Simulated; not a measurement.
The numbers below are computed, except where a source is named.
Q: Am60+, configuration [Ar] 3d10 4s2 4p5. Code: a radial shooting solver on a logarithmic mesh with Libxc functionals. Model: Dirac Kohn-Sham, PBE, spin-unpolarised, spherical densities, point nucleus; open shells are shared between the two j in proportion to 2j + 1. Some entries of the table are withheld. Estimate them.

orbital,occ.,eigenvalue (hartree),r(max) (bohr)
1s1/2,2,-4737.157,(1)
2s1/2,2,-1000.918,0.04612
2p1/2,2,-970.7091,0.03263
2p3/2,4,-804.9763,0.04195
3s1/2,2,(2),(3)
3p1/2,2,-333.3155,0.1196
3p3/2,4,-293.3871,0.1375
3d3/2,4,(4),0.1052
3d5/2,6,(5),0.1099
4s1/2,2,-166.6364,(6)
4p1/2,1.66667,(7),0.2678
4p3/2,3.33333,(8),0.2955

A: 
(1) 1s1/2 r(max) (bohr): 0.007638
(2) 3s1/2 eigenvalue (hartree): -346.5242
(3) 3s1/2 r(max) (bohr): 0.1295
(4) 3d3/2 eigenvalue (hartree): -273.6376
(5) 3d5/2 eigenvalue (hartree): -265.5768
(6) 4s1/2 r(max) (bohr): 0.2737
(7) 4p1/2 eigenvalue (hartree): -160.7722
(8) 4p3/2 eigenvalue (hartree): -147.1263

Cost: the run behind this took 0.1 s (wall time) on one thread (processor not recorded).
